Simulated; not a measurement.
Coupled-cluster diagnostics for Mg(CN)2 (MgC₂N₂).

Geometry of the singlet (PBE0-D4/def2-SVP):

Cartesian coordinates in Å:
```
Mg -0.0054 -0.0026 -0.0039
C 0.2417 -1.8209 0.8704
N 0.3884 -2.8608 1.3701
C -0.2448 1.8194 -0.8727
N -0.3799 2.8650 -1.3639
```

Correlated methods freeze 5 core orbitals; core or outer-core shells of Mg are correlated, in sets that lack core-valence functions.

(1) Estimate the CCSD(T) correlation energy, the shares of MP2 and (T), T1 and the reference's ⟨S²⟩ for: charge 0, singlet, own geometry in def2-TZVPP; charge 1, doublet, vertical in def2-TZVPP; and the rough time on 4 threads of AMD EPYC 7B13 on a shared host.

Results:

(1) 
| state | basis | correlation (eV) | MP2 share (%) | (T) share (%) | T1 | ⟨S²⟩ (pure) | wall time |
| --- | --- | --- | --- | --- | --- | --- | --- |
| charge 0, singlet, own geometry | def2-TZVPP | -24.565 | 94.9 | 4.4 | 0.013 | 0.00 (0.00) | 20 s |
| charge 1, doublet, vertical | def2-TZVPP | -22.897 | 92.8 | 4.0 | 0.014 | 0.76 (0.75) | 2.8 min |
Customary marks for T1 are 0.02 (closed shells), 0.045 (open shells) and about 0.05 (3d metals). T1 stays under 0.02 throughout.
